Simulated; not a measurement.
Isolated molecules relaxed with PBE0-D4/def2-TZVP; ΔE leaves out vibrations. CCSD(T)/CBS adds triple-zeta CCSD(T) − MP2 to the extrapolated MP2 energy (def2 sets, frozen cores). Functionals use def2-TZVPP. B3LYP here is the variant with VWN-RPA as its local correlation; programs differ in this. Elements past krypton have def2 core potentials. For Sn outer-core shells are correlated without core-valence functions, which leaves a few kJ/mol of doubt a bond.

Reaction (formal exchange of groups at the Si–C bond): `[SiH3]C1O[SiH2]O1` + `[F][SnH]([F])[F]` → `[F][Sn]([F])([F])[SiH3]` + `C1O[SiH2]O1`

Q: Is it downhill or uphill in electronic energy at CCSD(T)/CBS, and by how much? (Estimate.)

A: The calculation gave: Downhill: ΔE = -73.3 kJ/mol.

Q: What do these levels give: PBE-D4, r2SCAN-D4, PBE0-D4, B3LYP-D4, ωB97X-V, B2PLYP, PBE0, HF/def2-TZVPP, SCS-MP2/def2-TZVPP, HF/def2-QZVPP, MP2/def2-QZVPP, HF/CBS(def2)? (An estimate is asked.)

A: Computed: PBE-D4 -78.3, r2SCAN-D4 -74.8, PBE0-D4 -78.1, B3LYP-D4 -74.6, ωB97X-V -70.7, B2PLYP -74.8, PBE0 -80.5, HF/def2-TZVPP -73.7, SCS-MP2/def2-TZVPP -69.0, HF/def2-QZVPP -73.3, MP2/def2-QZVPP -73.3, HF/CBS(def2) -73.2 kJ/mol.

Largest T1 diagnostic among the species: 0.015.

In def2-TZVPP, CCSD(T) changes the Hartree–Fock value by +5.2 kJ/mol (the triples alone add +1.6 kJ/mol) and MP2 changes it by +3.0 kJ/mol. The D4 term adds +4.7 kJ/mol with B3LYP and +2.4 kJ/mol with PBE0; it sums over pairs of atoms, weighted by their polarisabilities, and B3LYP, whose exchange is more repulsive, gets the larger term.

Wall-clock times of runs on species here (5 to 11 atoms): PBE-D4/def2-TZVPP single point (4 runs), 1.2 to 2.1 s each; r2SCAN-D4/def2-TZVPP single point (4 runs), 2.4 to 4.4 s each; MP2/def2-QZVPP single point (4 runs), 6 to 19 s each; CCSD(T)/def2-TZVPP single point (4 runs), 17 s to 2.1 min each. They ran on 2 to 4 threads of Arm Neoverse V2 or Intel Xeon Platinum 8375C (where recorded). Some hosts were shared, so the times are rough. The program was a development build.
